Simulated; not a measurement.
The numbers below are computed, except where a source is named.
All-electron atom: neutral silver in [Kr] 4d10 5s1 (the NIST ground configuration).

Code: a radial shooting solver on a logarithmic mesh with Libxc functionals. Model: Dirac Kohn-Sham, exchange-only B88, spin-unpolarised, spherical densities, point nucleus.

Energy parts (hartree):
total: -5315.45321
kinetic: 5565.26385
electron-nucleus: -12894.50987
Hartree: 2161.40271
exchange: -147.60990

Orbitals (lengths in bohr, moments of r in powers of bohr; <r^-3> diverges for s and p1/2; r(90%) holds 90 % of the orbital's charge):
orbital  occ.  eigenvalue (hartree)  <r^-3>      <r^4>     <r^2>  r(90%)  small-component weight
1s1/2       2             -930.4562       -  4.450e-06  0.001308  0.0558                2.96e-02
2s1/2       2             -136.9327       -  0.0007899   0.02140   0.208                6.21e-03
2p1/2       2             -127.2593       -  0.0005144   0.01599   0.187                6.22e-03
2p3/2       4             -120.8126    3496  0.0005931   0.01732   0.194                5.97e-03
3s1/2       2             -25.06710       -    0.03705    0.1554   0.543                1.75e-03
3p1/2       2             -21.21938       -    0.03670    0.1508   0.543                1.69e-03
3p3/2       4             -20.08190   627.3    0.04112    0.1599   0.558                1.62e-03
3d3/2       4             -13.26674   96.39    0.03729    0.1409   0.545                1.51e-03
3d5/2       6             -13.03764   90.73    0.03866    0.1437   0.549                1.49e-03
4s1/2       2              -3.45603       -      1.344    0.9425    1.33                4.43e-04
4p1/2       2              -2.24533       -      1.928     1.100    1.45                3.84e-04
4p3/2       4              -2.05748   103.4      2.204     1.174    1.50                3.64e-04
4d3/2       4              -0.25194   8.889      14.68     2.493    2.31                2.07e-04
4d5/2       6              -0.23154   8.194      16.30     2.604    2.36                2.01e-04
5s1/2       1              -0.14049       -      277.2     12.31    5.01                3.47e-05

The highest occupied level is 5s1/2 at -3.823 eV. The density falls to 0.001 e/bohr^3 at r = 4.30 bohr.

Timing: the calculation behind this took 0.2 s of wall time on one thread of Arm Neoverse N1. The host was shared with other jobs, which can slow a run.
